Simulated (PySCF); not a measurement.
**Two-component Hartree-Fock for Bh⁸⁹⁺ (bohrium, charge +89)**

Start: [Ar]. Calculated with PySCF 2.14 in an even-tempered Gaussian basis (16 s from 14 bohr⁻², ratio 2.6; 15 p from 19 bohr⁻², ratio 2.6; 5 d from 19 bohr⁻², ratio 2.8; 3 f from 280 bohr⁻², ratio 2.8): generalised Hartree-Fock with the X2C-1e Hamiltonian and a Gaussian nucleus; spin-orbit coupling (SO) screened by Boettger's factors.

```json
{"spinor shell": "1s1/2", "electrons": "2", "ε, screened SO (eV)": "-178661.8", "weight of nominal j (screened SO)": "1.000", "rms radius, screened SO (bohr)": "0.0118"}
{"spinor shell": "2s1/2", "electrons": "2", "ε, screened SO (eV)": "-42498.3", "weight of nominal j (screened SO)": "1.000", "rms radius, screened SO (bohr)": "0.0480"}
{"spinor shell": "2p1/2", "electrons": "2", "ε, screened SO (eV)": "-41533.3", "weight of nominal j (screened SO)": "1.000", "rms radius, screened SO (bohr)": "0.0394"}
{"spinor shell": "2p3/2", "electrons": "4", "ε, screened SO (eV)": "-33049.8", "weight of nominal j (screened SO)": "1.000", "rms radius, screened SO (bohr)": "0.0508"}
{"spinor shell": "3s1/2", "electrons": "2", "ε, screened SO (eV)": "-16607.8", "weight of nominal j (screened SO)": "1.000", "rms radius, screened SO (bohr)": "0.119"}
{"spinor shell": "3p1/2", "electrons": "2", "ε, screened SO (eV)": "-16211.9", "weight of nominal j (screened SO)": "1.000", "rms radius, screened SO (bohr)": "0.111"}
{"spinor shell": "3p3/2", "electrons": "4", "ε, screened SO (eV)": "-13920.3", "weight of nominal j (screened SO)": "1.000", "rms radius, screened SO (bohr)": "0.130"}
```

| quantity | screened SO |
| --- | --- |
| E (hartree) | -30848.86239 |
| M_J | 0 |
| ⟨J²⟩ | 0.000 |
| ⟨L²⟩ | 0.339 |
| ⟨S²⟩ | 0.339 |

Breit and QED terms are absent; they matter most for the inner s and p1/2 levels.

Densities and radii are taken from the X2C orbitals without a picture-change correction, which distorts them close to the nucleus.
